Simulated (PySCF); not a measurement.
**Finite-field polarisability of He (helium, neutral)**

1s2, closed-shell 1S. All numbers are calculated (PySCF 2.14, the non-relativistic Hamiltonian (point nucleus), in aug-cc-pVQZ with one added diffuse shell each of s, p, d, f type (6s5p4d3f, 62 functions)). Frozen: nothing. Energy changes in a uniform field (μhartree):

```tsv
axis	F (au)	HF	MP2	CCSD	CCSD(T)
x	0.012	-95.235	-98.055	-99.775	-99.775
x	0.024	-381.310	-392.639	-399.545	-399.545
```

Task: Derive α along x at CCSD(T) from the two fields.

Result: With ΔE = −αF²/2 − γF⁴/24, α = −(16 ΔE(F) − ΔE(2F))/(6F²) = 1.385 bohr³.

Task: And the mean polarisability at each level?

Result: HF 1.322, MP2 1.361, CCSD 1.385, CCSD(T) 1.385 bohr³. Reference: 1.384 bohr³ (recommended; Schwerdtfeger and Nagle, table of static dipole polarizabilities (2023 update)).

The same two fields give the second hyperpolarisability, to two digits from the fit; its basis error is larger: HF 36, MP2 40, CCSD 43, CCSD(T) 43 au.
